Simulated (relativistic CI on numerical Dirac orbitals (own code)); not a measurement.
Computed by Dirac-Coulomb-Breit CI, orbitals from a KLI potential per configuration, QED by a radiative potential, unscaled Slater integrals (own radial code, finite nucleus).

The strongest absorption lines from the ground level of an ion, among the configurations computed and to levels below about 1360 eV (vacuum wavelength in nm, gf): 1.0042 (0.64), 1.0913 (0.028), 1.1280 (0.58), 1.1420 (0.03), 1.1446 (0.13), 1.1615 (0.0017), 1.2400 (6.9e-05), 1.2584 (2.7e-05).

Task: Which ion is it?
A. Rf XLV
B. Mt L
C. Fl LIII
D. Fl LV

Result: D. Fl LV has 60 electrons and the ground level 4d¹⁰4f¹⁴ ¹S0; the strongest line goes to 4d⁹4f¹⁴5p ³D°1. The pattern of lines fixes the number of electrons, and along that sequence the line energies rise steadily with the charge (about as its square where n changes within one kind of shell, about linearly where n is kept but much faster in heavy ions where fine structure, which grows about as Z⁴, sets the gap, and irregularly where shells cross), which fixes Z. Configurations outside the model, such as inner-shell arrays, can give stronger lines. At this charge energies of transitions that change n are usually good to better than 1 %, and those within a shell (Δn = 0) to a few per cent.

LS names give the leading component of a level, which can be under half, so a name can repeat, a term be missing and a line seem to break the LS rules.

Timing: the calculation behind this took 2.6 s of wall time on one thread (processor not recorded).
